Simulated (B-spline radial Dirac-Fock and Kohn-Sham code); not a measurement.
## Relativistic shifts of the levels of No⁴⁵⁺

System: No⁴⁵⁺, [Kr] 4d10 4f11.

Both columns are ΔSCF binding energies of the configuration average from a B-spline atomic structure program: non-relativistic Hartree-Fock with a point nucleus, and Dirac-Fock with a finite nucleus and the Coulomb interaction alone, averaged over the two j levels with weights 2j+1.

| shell | Hartree-Fock (eV) | Dirac-Fock (eV) | shift (eV) | shift (%) |
| --- | --- | --- | --- | --- |
| 1s | 126954.5 | 152147.3 | +25192.86 | +19.84 |
| 2s | 24111.8 | 31244.8 | +7132.98 | +29.58 |
| 2p | 23438.2 | 25952.0 | +2513.76 | +10.73 |
| 3s | 7623.4 | 9529.1 | +1905.73 | +25.00 |
| 3p | 7290.1 | 8050.2 | +760.07 | +10.43 |
| 3d | 6677.0 | 6681.5 | +4.53 | +0.07 |
| 4s | 3217.9 | 3810.8 | +592.96 | +18.43 |
| 4p | 3056.5 | 3301.5 | +244.96 | +8.01 |
| 4d | 2758.8 | 2779.0 | +20.23 | +0.73 |
| 4f | 2359.6 | 2327.4 | -32.23 | -1.37 |

Relativity binds 1s, 2s, 2p, 3s, 3p, 3d, 4s, 4p, 4d more strongly, among those listed most of all 2s in relative terms, and 4f more weakly, because the contracted s and p shells screen the nucleus better.

Values without a named source are computed, but for edge energies of neutral atoms, which are taken from tables.
